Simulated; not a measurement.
Results of a calculation; reference values are marked as such.
Species: As XVIII. Configuration: [Ne] 3s2 3p4 (the NIST ground configuration). Code: a radial shooting solver on a logarithmic mesh with Libxc functionals. Model: scalar-relativistic Kohn-Sham, exchange-only B88, spin-unpolarised, spherical densities, point nucleus.

Local quantities along the radius. ELF = 1/(1 + alpha^2) is the electron localisation function; alpha = (tau - tau_W)/tau_unif compares the Pauli kinetic energy density with that of the uniform gas. tau is taken from the large components.

```
   r/bohr * ELF (the largest magnitude, 1, reaches the edge; | marks zero)
 0.001905 |                                                      *
 0.002131 |                                                      *
 0.002384 |                                                      *
 0.002645 |                                                      *
 0.002958 |                                                      *
 0.003309 |                                                      *
 0.003701 |                                                      *
  0.00414 |                                                      *
  0.00463 |                                                      *
 0.005179 |                                                      *
 0.005793 |                                                      *
 0.006479 |                                                      *
  0.00719 |                                                      *
 0.008042 |                                                      *
 0.008995 |                                                      *
  0.01006 |                                                      *
  0.01125 |                                                      *
  0.01259 |                                                      *
  0.01408 |                                                      *
  0.01575 |                                                      *
  0.01761 |                                                      *
  0.01954 |                                                      *
  0.02186 |                                                     *
  0.02445 |                                                     *
  0.02735 |                                                    *
  0.03059 |                                                   *
  0.03421 |                                                 *
  0.03827 |                                              *
   0.0428 |                                        *
  0.04788 |                                *
  0.05312 |                         *
  0.05942 |                   *
  0.06646 |                *
  0.07434 |               *
  0.08315 |                  *
    0.093 |                        *
    0.104 |                               *
   0.1164 |                                     *
   0.1301 |                                          *
   0.1444 |                                            *
   0.1615 |                                             *
   0.1807 |                                             *
   0.2021 |                                         *
    0.226 |                                *
   0.2528 |                  *
   0.2828 |         *
   0.3163 |      *
   0.3538 |          *
   0.3925 |                     *
   0.4391 |                                    *
   0.4911 |                                            *
   0.5493 |                                               *
   0.6144 |                                               *
   0.6872 |                                             *
   0.7686 |                                         *
   0.8597 |                                *
   0.9616 |                  *
    1.067 |       *
    1.193 | *
    1.335 *
    1.493 *
     1.67 *
```

On this mesh the ELF has minima near r = 0.074, 0.32 bohr, which separate the shells, and maxima near 0.16 (0.84), 0.61 (0.87).

Self-consistent cycle (total energy in hartree, residual of the potential): 1: -2095.677925, 3e+01; 2: -2101.573692, 2e+01; 3: -2106.174993, 3e-01; 4: -2106.181606, 2e-01; 5: -2106.180811, 1e-02; 6: -2106.180866, 2e-04; 7: -2106.180867, 4e-05; 8: -2106.180867, 2e-05; 9: -2106.180867, 1e-05; 10: -2106.180868, 2e-07; 11: -2106.180868, 3e-08; 12: -2106.180868, 1e-09.

Cost: the calculation behind this took 0.06 s of wall time on one thread (processor not recorded).
